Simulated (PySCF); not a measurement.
C₄H₉S, charge -1, singlet, at a GFN2-xTB geometry (a state made from the parent by changing its charge) (in this run its highest filled SCF level lies above zero, so its values depend strongly on the basis, on diffuse functions most of all); B3LYP/STO-3G (PySCF).

PySCF was given this input:
```python
from pyscf import gto, scf, dft

mol = gto.M(
    atom='''
C    -0.71727495    0.96441229   -1.13131301
C    -0.06713479   -0.11179185   -0.25773908
C     1.20314847   -0.62177287   -0.94354428
C    -1.04572441   -1.27489468   -0.07448199
S     0.35565733    0.59223522    1.36541405
H    -0.98480026    0.57127017   -2.11904442
H    -1.61718073    1.33939765   -0.64573504
H    -0.03063061    1.80016647   -1.25884701
H     1.67713474   -1.38156184   -0.32363449
H     0.98218088   -1.05336963   -1.92672352
H     1.90885149    0.19823967   -1.06921482
H    -1.32121247   -1.72232538   -1.03659215
H    -1.94888979   -0.92213268    0.42158419
H    -0.59405643   -2.04116537    0.55405255
''',
    basis='sto-3g',
    charge=-1,
    verbose=4,
)

mf = dft.RKS(mol)
mf.xc = 'b3lyp'
mf.grids.radi_method = dft.radi.delley
mf.kernel()
```

Output, abridged:

```
PySCF version 2.14.0

[INPUT] verbose = 4
[INPUT] num. atoms = 14
[INPUT] num. electrons = 50
[INPUT] charge = -1
[INPUT] spin (= nelec alpha-beta = 2S) = 0
[INPUT] symmetry False subgroup None
[INPUT] Mole.unit = angstrom
[INPUT] Symbol           X                Y                Z      unit          X                Y                Z       unit  Magmom
[INPUT]  1 C     -0.717274950000   0.964412290000  -1.131313010000 AA   -1.355453211511   1.822475099265  -2.137871750057 Bohr   0.0
[INPUT]  2 C     -0.067134790000  -0.111791850000  -0.257739080000 AA   -0.126866366530  -0.211255979458  -0.487056272797 Bohr   0.0
[INPUT]  3 C      1.203148470000  -0.621772870000  -0.943544280000 AA    2.273621095489  -1.174980435985  -1.783040275600 Bohr   0.0
[INPUT]  4 C     -1.045724410000  -1.274894680000  -0.074481990000 AA   -1.976132736672  -2.409201782865  -0.140750562313 Bohr   0.0
[INPUT]  5 S      0.355657330000   0.592235220000   1.365414050000 AA    0.672094947894   1.119162367122   2.580258601133 Bohr   0.0
[INPUT]  6 H     -0.984800260000   0.571270170000  -2.119044420000 AA   -1.861002778800   1.079544164434  -4.004413599588 Bohr   0.0
[INPUT]  7 H     -1.617180730000   1.339397650000  -0.645735040000 AA   -3.056028673624   2.531094730386  -1.220262374635 Bohr   0.0
[INPUT]  8 H     -0.030630610000   1.800166470000  -1.258847010000 AA   -0.057883463928   3.401821606925  -2.378876081628 Bohr   0.0
[INPUT]  9 H      1.677134740000  -1.381561840000  -0.323634490000 AA    3.169325332594  -2.610773501750  -0.611580550563 Bohr   0.0
[INPUT] 10 H      0.982180880000  -1.053369630000  -1.926723520000 AA    1.856052867984  -1.990580108634  -3.640979770558 Bohr   0.0
[INPUT] 11 H      1.908851490000   0.198239670000  -1.069214820000 AA    3.607206528568   0.374618683324  -2.020523178126 Bohr   0.0
[INPUT] 12 H     -1.321212470000  -1.722325380000  -1.036592150000 AA   -2.496729720660  -3.254723265587  -1.958875266374 Bohr   0.0
[INPUT] 13 H     -1.948889790000  -0.922132680000   0.421584190000 AA   -3.682867950061  -1.742578215711   0.796678657547 Bohr   0.0
[INPUT] 14 H     -0.594056430000  -2.041165370000   0.554052550000 AA   -1.122603955237  -3.857243524247   1.047007578117 Bohr   0.0

nuclear repulsion = 233.725879389781
number of shells = 26
number of NR pGTOs = 114
number of NR cGTOs = 38
basis = sto-3g
ecp = {}

******** <class 'pyscf.dft.rks.RKS'> ********
method = RKS
initial guess = minao
damping factor = 0
level_shift factor = 0
DIIS = <class 'pyscf.scf.diis.CDIIS'>
diis_start_cycle = 1
diis_space = 8
diis_damp = 0
SCF conv_tol = 1e-09
SCF conv_tol_grad = None
SCF max_cycles = 50
direct_scf = True
direct_scf_tol = 1e-13
XC library pyscf.dft.libxc version 7.1.2
    S. Lehtola, C. Steigemann, M. J. T. Oliveira, and M. A. L. Marques,  SoftwareX 7, 1–5 (2018)
XC functionals = b3lyp
    P. J. Stephens, F. J. Devlin, C. F. Chabalowski, and M. J. Frisch,  J. Phys. Chem. 98, 11623 (1994)
radial grids: B. Delley radial grids. Ref. JCP 104, 9848 (1996); DOI:10.1063/1.471749. log2 algorithm
becke partition: Becke, JCP 88, 2547 (1988); DOI:10.1063/1.454033
pruning grids: <function nwchem_prune>
grids dens level: 3
symmetrized grids: False
atomic radii adjust function: <function treutler_atomic_radii_adjust>
small_rho_cutoff = 0
Set gradient conv threshold to 3.16228e-05
Initial guess from minao.
tot grids = 176488
init E= -549.697331478717
  HOMO = -0.225327796604018  LUMO = 0.117242769886135  gap/eV = 9.32182
cycle= 1 E= -549.479017568652  delta_E= 0.218  |g|= 0.387  |ddm|= 4.48
  HOMO = 0.396722298121443  LUMO = 0.587912607658337  gap/eV = 5.20255
cycle= 2 E= -549.53461347761  delta_E= -0.0556  |g|= 0.266  |ddm|= 1.55
  HOMO = 0.299565230743181  LUMO = 0.582888247014726  gap/eV = 7.70961
cycle= 3 E= -549.562186844881  delta_E= -0.0276  |g|= 0.0855  |ddm|= 0.679
  HOMO = 0.286778961079625  LUMO = 0.569630856312724  gap/eV = 7.69679
cycle= 4 E= -549.564420787445  delta_E= -0.00223  |g|= 0.0125  |ddm|= 0.133
  HOMO = 0.286824686827147  LUMO = 0.571098493739941  gap/eV = 7.73548
cycle= 5 E= -549.564471121869  delta_E= -5.03e-05  |g|= 0.00298  |ddm|= 0.0232
  HOMO = 0.287688808325557  LUMO = 0.571181369074802  gap/eV = 7.71423
cycle= 6 E= -549.564474255146  delta_E= -3.13e-06  |g|= 0.000559  |ddm|= 0.00591
  HOMO = 0.287667337726822  LUMO = 0.571229742727324  gap/eV = 7.71613
cycle= 7 E= -549.564474374085  delta_E= -1.19e-07  |g|= 3.26e-05  |ddm|= 0.00113
  HOMO = 0.287677955327646  LUMO = 0.571229355303861  gap/eV = 7.71583
cycle= 8 E= -549.564474374667  delta_E= -5.82e-10  |g|= 2.69e-06  |ddm|= 8.87e-05
  HOMO = 0.287678039766382  LUMO = 0.571228773848714  gap/eV = 7.71581
Extra cycle  E= -549.564474374669  delta_E= -1.82e-12  |g|= 2.34e-06  |ddm|= 1.03e-05
converged SCF energy = -549.564474374669
```
